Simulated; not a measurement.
Start from `C[SiH](Cl)I` and change one atom or group to get `C[Si](Cl)(Cl)I`.

PBE0-D4/def2-TZVP geometries, multiplicity 1.

Elements past krypton have def2 core potentials.

| property | `C[SiH](Cl)I` |
| --- | --- |
| HOMO energy (PBE0/def2-TZVPP) / eV | -7.77 |
| HOMO–LUMO gap (PBE/def2-TZVPP) / eV | 5.21 |
| HOMO–LUMO gap (B3LYP/def2-TZVPP) / eV | 6.74 |
| LUMO energy (PBE/def2-TZVPP) / eV | -1.41 |
| zero-point energy (PBE0-D4/def2-TZVP) / kJ/mol | 126.8 |
| size of the dipole moment (PBE/def2-TZVPP) / D | 1.85 |

What does the change do to each property? (Estimate.)

Computed: 
| property | `C[Si](Cl)(Cl)I` | shift |
| --- | --- | --- |
| HOMO energy (PBE0/def2-TZVPP) / eV | -7.93 | -0.16 |
| HOMO–LUMO gap (PBE/def2-TZVPP) / eV | 5.06 | -0.15 |
| HOMO–LUMO gap (B3LYP/def2-TZVPP) / eV | 6.60 | -0.14 |
| LUMO energy (PBE/def2-TZVPP) / eV | -1.70 | -0.29 |
| zero-point energy (PBE0-D4/def2-TZVP) / kJ/mol | 109.6 | -17.2 |
| size of the dipole moment (PBE/def2-TZVPP) / D | 1.78 | -0.07 |

With PBE0 the HOMO falls by 0.16 eV and the LUMO falls by 0.28 eV, so the gap narrows by about 0.12 eV. PBE moves the HOMO by -0.14 eV and ωB97M-V by -0.16 eV. Dipoles are sizes alone; their direction can turn.

B3LYP here is the variant with VWN-RPA as its local correlation; programs differ in this.

Spin–orbit coupling is left out; it splits and shifts lone-pair levels of the heavy atoms by tenths of an eV.

Positive LUMOs are unbound, so they and the gaps depend on the basis.

Wall-clock times of runs on species here (8 atoms): PBE0-D4/def2-TZVPP single point (2 runs), 2.9 to 3.7 s each; B97M-V/def2-TZVPP single point (2 runs), 5 to 8.5 s each; PBE0-D4/def2-TZVP relaxation (2 runs), 18 to 20 s each; PBE0-D4/def2-TZVP vibrational analysis (2 runs), 91 to 96 s each. They ran on 4 threads of Arm Neoverse V2 or Intel Xeon Platinum 8581C. The hosts were shared, so the times are rough. The program was a development build.
